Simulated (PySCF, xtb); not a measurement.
B(H)(F)2(NH3) (BF2H4N), SMILES FBF.N (of its parts, which are bonded in the computed structure), neutral, multiplicity 1.

Harmonic wavenumbers (cm⁻¹) from GFN2-xTB (xtb 6.7.1) at its own minimum, in rising order: 95, 277, 349, 444, 555, 681, 718, 970, 989, 1006, 1123, 1193, 1465, 1482, 2525, 3401, 3427, 3445.

Q: What does r2SCAN-D4/def2-SVP (PySCF) give at its own minimum? (The exact figures need the calculation; the answer reports its results.)

A: 138, 279, 357, 484, 563, 771, 823, 1041, 1051, 1147, 1259, 1300, 1614, 1615, 2486, 3448, 3581, 3602. Paired by order, the mean absolute difference is 83 cm⁻¹ and the zero-point energies are 34.5 and 36.5 kcal/mol.
